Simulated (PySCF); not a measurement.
ORD: SMILES F[C@@H]1C=C[C@@H]2C[C@]12Cl, C₆H₆ClF

Molfile (atoms numbered from 1):
```
C6H6ClF
     RDKit          3D

 14 15  0  0  0  0  0  0  0  0999 V2000
    0.6678   -1.4235    1.6429 F   0  0  0  0  0  0  0  0  0  0  0  0
    0.7695   -1.0298    0.3227 C   0  0  2  0  0  0  0  0  0  0  0  0
    1.5115    0.2793    0.2030 C   0  0  0  0  0  0  0  0  0  0  0  0
    0.7806    1.2155   -0.3867 C   0  0  0  0  0  0  0  0  0  0  0  0
   -0.5735    0.7190   -0.7275 C   0  0  2  0  0  0  0  0  0  0  0  0
   -1.4153    0.2995    0.4553 C   0  0  0  0  0  0  0  0  0  0  0  0
   -0.5961   -0.7187   -0.2709 C   0  0  2  0  0  0  0  0  0  0  0  0
   -1.3759   -1.9852   -1.1905 Cl  0  0  0  0  0  0  0  0  0  0  0  0
    1.2751   -1.8543   -0.1962 H   0  0  0  0  0  0  0  0  0  0  0  0
    2.5083    0.3782    0.5919 H   0  0  0  0  0  0  0  0  0  0  0  0
    1.0920    2.2222   -0.6016 H   0  0  0  0  0  0  0  0  0  0  0  0
   -1.0611    1.0521   -1.6297 H   0  0  0  0  0  0  0  0  0  0  0  0
   -1.0988    0.5810    1.4487 H   0  0  0  0  0  0  0  0  0  0  0  0
   -2.4847    0.2642    0.3165 H   0  0  0  0  0  0  0  0  0  0  0  0
  1  2  1  0
  2  3  1  0
  3  4  2  0
  4  5  1  0
  5  6  1  0
  6  7  1  0
  7  8  1  6
  7  2  1  0
  7  5  1  0
  2  9  1  6
  3 10  1  0
  4 11  1  0
  5 12  1  6
  6 13  1  0
  6 14  1  0
M  END
```

Theory: PySCF 2.14.0, TDDFT B3LYP/def2-SVPD circular dichroism and optical rotation, one conformer, gas phase. Geometry: GFN2-xTB.

States above about 7.2 eV (minus the energy of the highest occupied orbital) lie near or above the ionisation threshold and depend on the basis.

Stereocentres: C2 R, C5 S, C7 R.

Problem. Give the optical rotatory dispersion at 633, 589.3, 546, 436, 405, 365, 355 nm.

Solution. [α] in deg dm⁻¹ (g/mL)⁻¹:
| λ (nm) | origin-invariant length gauge | modified velocity gauge | length gauge (centre of mass) | isotropic polarisability (au) |
| --- | --- | --- | --- | --- |
| 633 | -147.9 | -111.8 | -147.9 | 79.8 |
| 589.3 | -175.5 | -133.1 | -175.6 | 80.1 |
| 546 | -212.0 | -161.2 | -212.1 | 80.5 |
| 436 | -388.6 | -299.8 | -389.2 | 82.1 |
| 405 | -485.5 | -377.1 | -486.7 | 82.8 |
| 365 | -686.6 | -539.7 | -689.0 | 84.1 |
| 355 | -759.5 | -599.3 | -762.4 | 84.5 |

Problem. And for the mirror image at 589.3 nm?

Solution. +175.5 deg dm⁻¹ (g/mL)⁻¹ (origin-invariant length gauge): the same size and the opposite sign.

Problem. What is the molar rotation [Φ] = [α]·M/100 of the geometry above at 589.3 nm?

Solution. With M = 132.56 g/mol, -232.7 deg cm² dmol⁻¹ (origin-invariant length gauge).

The first excitation lies at 5.58 eV (222 nm) with R = -34.2 × 10⁻⁴⁰ esu² cm² (velocity form).

Time and hardware: a run of the PySCF calculation behind this (14 atoms in its input) took 1.8 min of wall time on one thread of Arm Neoverse V1, with a peak memory of 0.93 GiB. The host was shared with other jobs.
